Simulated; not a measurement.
Lv, 116 electrons, occupied as [Rn] 5f14 6d10 7s2 7p4 (a chosen configuration; the ground configuration is not known).

Method: scalar-relativistic Kohn-Sham, PBE, spin-polarised, spherical densities, point nucleus; open shells are filled with parallel spins first (spin-orbit coupling, left out, can overturn this in heavy ions); computed with a radial shooting solver on a logarithmic mesh with Libxc functionals.

Energy parts (eV):
| part | energy |
|---|---|
| total | -1412461.52 |
| kinetic | 1997166.64 |
| electron-nucleus | -3882789.16 |
| Hartree | 493160.05 |
| exchange-correlation | -19999.05 |

Orbitals (lengths in bohr, moments of r in powers of bohr; r(90%) holds 90 % of the orbital's charge):
orbital  occ.  eigenvalue (eV)  r(90%)
1s up       1        -214645.4  0.0174
1s down     1        -214645.3  0.0174
2s up       1        -44569.45  0.0605
2s down     1        -44569.44  0.0605
2p up       3        -32101.33  0.0654
2p down     3        -32101.32  0.0654
3s up       1        -12044.66   0.148
3s down     1        -12044.65   0.148
3p up       3        -8746.202   0.168
3p down     3        -8746.192   0.168
3d up       5        -6981.808   0.160
3d down     5        -6981.800   0.160
4s up       1        -3511.621   0.305
4s down     1        -3511.608   0.305
4p up       3        -2450.725   0.352
4p down     3        -2450.711   0.352
4d up       5        -1780.693   0.372
4d down     5        -1780.678   0.372
4f up       7        -1177.782   0.363
4f down     7        -1177.769   0.363
5s up       1        -952.0394   0.588
5s down     1        -952.0131   0.588
5p up       3        -597.0576   0.696
5p down     3        -597.0341   0.696
5d up       5        -349.4884   0.794
5d down     5        -349.4588   0.794
5f up       7        -125.4837   0.955
5f down     7        -125.4429   0.955
6s up       1        -194.3543    1.17
6s down     1        -194.2859    1.17
6p up       3         -94.1434    1.49
6p down     3         -94.0849    1.49
6d up       5         -26.3220    2.07
6d down     5         -26.0932    2.05
7s up       1         -22.2902    2.79
7s down     1         -21.5747    2.76
7p up       3          -5.6303    4.51
7p down     1          -4.5338    4.65

The highest occupied level is 7p down at -4.534 eV. The density falls to 0.001 e/bohr^3 at r = 4.90 bohr.

Cost: the run behind this needed 0.46 s of wall time on one thread (processor not recorded).
